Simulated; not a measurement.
Calculated with an electronic-structure code (gas phase, PBE0-D4/def2-TZVP geometries, no zero-point term in ΔE). CCSD(T)/CBS adds triple-zeta CCSD(T) − MP2 to the extrapolated MP2 energy (def2 sets, frozen cores). This one scheme is used for every species. DFT in def2-TZVPP. Triplets are unrestricted, without spin–orbit coupling. One conformer a species, not always the lowest.

`BCB(N)[SiH3]` → `BB(N)[SiH3]` + `[CH2]` (triplet)  (formal loss of a carbene)

(1) Is it downhill or uphill in electronic energy at CCSD(T)/CBS, and by how much? (Best estimate.)

(2) What do these levels give: PBE, BHLYP, MP2/def2-SVP, SCS-MP2/def2-TZVPP, MP2/def2-QZVPP, HF/CBS(def2)? (Best estimate.)

(3) What do rigid-rotor, harmonic-oscillator terms from PBE0-D4/def2-TZVP frequencies (298.15 K, 1 bar) make of the CCSD(T)/CBS value? (Best estimate.)

Largest T1 diagnostic among the species: 0.014.

Results:

(1) The calculation gave: Uphill: ΔE = +513.3 kJ/mol.

(2) The calculation gave: PBE 504.5, BHLYP 482.1, MP2/def2-SVP 513.4, SCS-MP2/def2-TZVPP 517.5, MP2/def2-QZVPP 527.9, HF/CBS(def2) 360.0 kJ/mol.

(3) The program gave: ΔZPE = -28.7 kJ/mol, ΔH = +491.3 kJ/mol, ΔS = 167 J/(mol·K), ΔG = +441.6 kJ/mol. Open shells count their whole term as degenerate. Modes under 50 cm⁻¹ make the entropy rough.

The D4 term adds +12.7 kJ/mol with B3LYP and +6.9 kJ/mol with PBE0; it sums over pairs of atoms, weighted by their polarisabilities, and B3LYP, whose exchange is more repulsive, gets the larger term. Leaving LDA and LC-ωPBE aside and taking each functional with its dispersion term where it has one, the values, not all of them listed here, spread over 34.1 kJ/mol, from r2SCAN0-D4 to ωB97X-V. LDA lies +79.3 kJ/mol from PBE without D4. At CCSD(T), def2-SVP lies −15.3 kJ/mol from the extrapolated value and def2-TZVPP −11.1 kJ/mol.

B3LYP here is the variant with VWN-RPA as its local correlation; programs differ in this.

Wall times of runs on species here (3 to 14 atoms): PBE0-D4/def2-TZVPP single point (3 runs), 0.5 to 2.4 s each on 2 to 4 threads; CCSD(T)/def2-SVP single point (3 runs), 0.46 to 4.1 s each on 2 to 4 threads; wB97X-V/def2-TZVPP single point (3 runs), 0.96 to 5.5 s each on 2 to 4 threads; CCSD(T)/def2-QZVPP single point, 5.5 s on 2 threads; PBE0-D4/def2-TZVP relaxation (3 runs), 2.4 to 70 s each on 2 to 4 threads; CCSD(T)/def2-TZVPP single point (3 runs), 1 s to 2.7 min each on 2 to 4 threads. They ran on AMD EPYC 7R13 or Intel Xeon Platinum 8581C. The hosts were shared, so the times are rough. The program was a development build.
